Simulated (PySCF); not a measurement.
Compound: OsCp(CO)2(PH2), C₇H₇O₂OsP (singlet state).
Structure used (PBE0-D3(BJ)/def2-SVP), in Å, numbered top down from 1:
```
atom  x, y, z in Å
Os1    0.123    0.150   -0.437
C2     0.719   -0.605    1.649
C3    -0.677   -0.825    1.497
C4    -1.321    0.432    1.325
C5    -0.307    1.446    1.381
C6     0.949    0.811    1.583
H7     1.473   -1.372    1.813
H8    -1.170   -1.796    1.472
H9    -2.390    0.593    1.202
H10   -0.472    2.520    1.300
H11    1.910    1.310    1.690
C12    1.673   -0.163   -1.436
O13    2.642   -0.366   -2.021
C14   -0.500    1.292   -1.785
O15   -0.895    2.015   -2.586
P16   -0.939   -1.709   -1.625
H17   -1.066   -1.203   -2.958
H18    0.192   -2.512   -1.986
```

NICS is the negative of the GIAO shielding at a point without a nucleus: at the ring centre (0) and 1 Å above and below it (1); zz is the component along the ring normal. Level: GIAO KT2/pcSseg-1 (def2-TZVP on Os) (PySCF, non-relativistic apart from core potentials, gas phase) on the PBE0-D3(BJ)/def2-SVP geometry, one conformer. Atoms past krypton carry core potentials. Spin–orbit coupling is left out although an atom past zinc is present.

Ring bond lengths (Å): C2–C3 1.421, C3–C4 1.424, C4–C5 1.435, C5–C6 1.421, C6–C2 1.436.

Task: What do the NICS probes read (ppm)?

Result: 
| ring | type | NICS(0) | NICS(1), two faces | NICS(1)zz, two faces | rms pucker (Å) | centre to ring atoms, mean (Å) |
| --- | --- | --- | --- | --- | --- | --- |
| C2–C3–C4–C5–C6 | 5-membered carbocycle | -24.9 | -12.4 / -53.9 | -31.8 / -58.9 | 0.00 | 1.21 |

Task: What can be read from them?

Result: 
- C2–C3–C4–C5–C6: mean NICS(1)zz -45.3 ppm, shielded. C2, C3, C4, C5, C6 have four or more neighbours; no verdict on aromaticity is drawn. The two faces differ by 27.1 ppm, so no symmetry operation interchanges them. NICS(0) lies 8 ppm above the mean NICS(1).

Task: What is the mean of the two in-plane components of NICS at the first NICS(1) probe listed for ring C2–C3–C4–C5–C6, 1 Å off the ring?

Result: The isotropic value is a third of the trace: (3 × -12.4 − (-31.8))/2 = -2.7 ppm.

Task: Give the inner angles of the rings.

Result: 
- C2–C3–C4–C5–C6: C2 107.8°, C3 108.7°, C4 107.4°, C5 108.3°, C6 107.8°; sum 540.0° against 540° for a flat convex ring.

Task: How do the values depend on the level or the medium?

Result: 
| level | NICS(0), C2–C3–C4–C5–C6 | mean NICS(1)zz, C2–C3–C4–C5–C6 |
| --- | --- | --- |
| KT2/pcSseg-1 (def2-TZVP on Os), gas | -24.9 | -45.3 |
| PBE0/pcSseg-1 (def2-TZVP on Os), gas | -25.2 | -45.3 |

The geometry is the same throughout.

Wall times with 18 atoms in the input: PBE0/pcSseg-1 Os:def2-TZVP NMR shielding, 3.5 min; KT2/pcSseg-1 Os:def2-TZVP NMR shielding, 3.7 min. They ran on one thread of Intel Xeon at 2.5 GHz. Each time covers all that its run computed. The hosts were shared with other jobs.
